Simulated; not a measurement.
A set of 12 reactions (ligand exchange), with CCSD(T)/CBS values in kJ/mol:

| reaction | ΔE |
| --- | --- |
| `[NH2][Sn][OH]` + `CNC` → `C[N](C)[Sn][OH]` + NH₃ | -9.0 |
| `C[S][Cd][OH]` + HBr → `[OH][Cd][Br]` + CH₃SH | -63.8 |
| `O=CSB[SiH3]` + `CC[Si]O` → `CC[Si]O[SiH3]` + `BSC=O` | -111.0 |
| `O[SiH2]C#C[SiH2]O` + `OCO` → `OCO[SiH2]O` + `C#C[SiH2]O` | -68.8 |
| `[SiH3][O][GeH2][O][SiH3]` + `[SiH3]P` → `[SiH3]P[SiH3]` + `[OH][GeH2][O][SiH3]` | 71.9 |
| `[Cl][GeH2][SiH2]Br` + `O[SiH3]` → `[SiH3]O[SiH2]Br` + `[Cl][GeH3]` | -104.6 |
| `F/C=[CH]\[GeH2][F]` + `C[SeH]` → `C[Se][GeH2][F]` + `C=CF` | -66.7 |
| `BOC(F)B[SiH3]` + CH₃NH₂ → `CNB[SiH3]` + `BOCF` | -179.8 |
| `C[CH2][SnH3]` + NH₃ → `[NH2][SnH3]` + `CC` | -12.3 |
| `[AlH2][SiH2]P` + `N[SiH2]F` → `F[SiH2][NH][AlH2]` + `[SiH3]P` | -101.5 |
| `[F][In]([F])[SeH]` + HCl → `[F][In]([F])[Cl]` + H₂Se | 15.1 |
| `NB(N)S` + HCl → `NB(S)Cl` + NH₃ | -3.4 |

Computed with an electronic-structure code on PBE0-D4/def2-TZVP structures; ΔE is electronic, products minus reactants. CCSD(T)/CBS adds triple-zeta CCSD(T) − MP2 to the extrapolated MP2 energy (def2 sets, frozen cores). This one scheme is used for every species. DFT in def2-TZVPP. B3LYP here is the variant with VWN-RPA as its local correlation; programs differ in this. Elements past krypton have def2 core potentials. For Br, Cd, Ge, In, Se, Sn outer-core shells are correlated without core-valence functions, which leaves a few kJ/mol of doubt a bond. Scalar relativity is left out up to krypton. Each species was taken in one conformer, which may not be the lowest.

Give the mean, mean absolute and largest difference (level minus CCSD(T)/CBS, kJ/mol) for: PBE-D4, PBE0-D4, ωB97X-V, ωB97M-V, PBE, r2SCAN, PBE0, B3LYP, HF/def2-TZVPP, SCS-MP2/def2-TZVPP, HF/def2-QZVPP, MP2/def2-QZVPP, SCS-MP2/def2-QZVPP, MP2/CBS(def2). (An estimate is asked.)

Computed: 
```
             level  mean  mean absolute  largest
            PBE-D4   4.7           10.2     25.6
           PBE0-D4   3.1            6.7     16.0
           ωB97X-V   0.1            3.3      9.1
           ωB97M-V  -0.7            2.7      8.0
               PBE   5.0           10.9     27.8
            r2SCAN   0.2            3.8      8.9
              PBE0   3.3            7.6     18.0
             B3LYP   0.3            3.6     11.7
     HF/def2-TZVPP  -5.4           16.4    -29.7
SCS-MP2/def2-TZVPP  -2.2            5.0    -11.6
     HF/def2-QZVPP  -6.0           17.4    -32.2
    MP2/def2-QZVPP  -2.1            3.7     -8.8
SCS-MP2/def2-QZVPP  -2.5            4.6    -12.4
     MP2/CBS(def2)  -2.0            3.7     -7.7
```

The largest T1 diagnostic in the set is 0.018, for `BSC=O` (customary mark 0.02).

CCSD(T)/CBS is a level of theory with its own doubt, and the functionals carry their triple-zeta basis error, so these figures describe this set and don't rank the functionals.

Wall-clock times of runs on species here (2 to 13 atoms): PBE-D4/def2-TZVPP single point (44 runs), 0.25 to 4.6 s each on 2 to 8 threads; wB97X-V/def2-TZVPP single point (44 runs), 0.6 to 16 s each on 2 to 8 threads; wB97M-V/def2-TZVPP single point (44 runs), 0.8 to 19 s each on 2 to 8 threads; CCSD(T)/def2-QZVPP single point (10 runs), 0.95 s to 4.8 min each on 2 to 4 threads, plus one NVIDIA H100 GPU for 4 of the runs; PBE0-D4/def2-TZVP relaxation (44 runs), 0.65 s to 3.6 min each on 2 to 8 threads, plus one NVIDIA H100 GPU for one of the runs; PBE0-D4/def2-TZVP vibrational analysis (38 runs), 1.5 s to 4.2 min each on 2 to 8 threads, plus one NVIDIA H100 GPU for one of the runs. They ran on various AMD EPYC, Arm Neoverse and Intel Xeon processors (where recorded). Some hosts and some GPUs were shared with other jobs. The program was a development build.
